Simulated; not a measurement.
F6In2, charge +1, quartet, at a GFN2-xTB geometry of the parent state (such geometries of metal compounds can be far from the true shape) (a state made from the parent by changing its charge; the spin is typed, not shown lowest) (core potentials on In); the program with HF/def2-SV(P).

Here is a job for the program.
Input:
```yaml
crystal:
  periodic: [false, false, false]
  atoms:
    - {symbol: In, position_ang: [1.74099169, -0.01457952, -0.01075357]}
    - {symbol: In, position_ang: [-1.74099169, 0.01457952, 0.01075357]}
    - {symbol: F, position_ang: [0.01100929, 1.31810804, -0.00467725]}
    - {symbol: F, position_ang: [2.57153792, 0.70450355, 1.59715992]}
    - {symbol: F, position_ang: [2.53945477, -0.74730434, -1.62872896]}
    - {symbol: F, position_ang: [-0.01100929, -1.31810804, 0.00467725]}
    - {symbol: F, position_ang: [-2.55148641, -0.69320596, 1.63384055]}
    - {symbol: F, position_ang: [-2.55950628, 0.73600675, -1.60227151]}
basis:
  gaussian:
    orbitals: def2-SV_P_.json
hamiltonian:
  xc: hf
total_charge: 1
magnetization: {spin_polarized: true, initial_magnetization: 3}
```
The basis file holds def2-SV(P) in the JSON format of the Basis Set Exchange.

What the program printed (banner, timings and long lists left out):

```
Functional definition: HF
1434 factors; integrals over basis functions are off by at most 4.0e-4 eV
mean field evaluation 1: about -26492.0983 eV, gradient 4.4e1 eV
mean field evaluation 2: about -26492.2986 eV, gradient 4.4e1 eV
mean field evaluation 4: about -26500.9514 eV, gradient 5.9e0 eV
mean field evaluation 8: about -26501.9942 eV, gradient 7.6e-1 eV
mean field evaluation 16: about -26502.0213 eV, gradient 2.6e-1 eV
mean field evaluation 32: about -26506.7023 eV, gradient 1.2e-4 eV
mean field evaluation 64: about -26502.2396 eV, gradient 3.6e-2 eV
mean field evaluation 96: about -26505.1089 eV, gradient 5.3e0 eV
mean field evaluation 128: about -26508.1445 eV, gradient 4.8e-2 eV
mean field evaluation 160: about -26508.1416 eV, gradient 4.5e-2 eV
mean field evaluation 192: about -26507.7981 eV, gradient 1.4e0 eV
mean field evaluation 224: about -26493.1930 eV, gradient 4.4e1 eV
mean field evaluation 256: about -26501.9772 eV, gradient 1.7e0 eV
mean field evaluation 288: about -26498.0284 eV, gradient 2.9e1 eV
mean field evaluation 320: about -26503.5072 eV, gradient 5.4e0 eV
mean field evaluation 352: about -26508.1710 eV, gradient 1.4e0 eV
mean field -26508.20435974 eV, -974.1585423143 hartree, gradient 1.2e-6 eV, S^2 3.759455; 7 other end points of the search recorded, 0 dependent functions left out
reference -26508.20435974 eV, -974.1585423143 hartree; 49, 46 occupied and 87, 90 virtual orbitals, 1434 factors
Total energy: -26508.20435974 eV, -974.1585423143 hartree
```
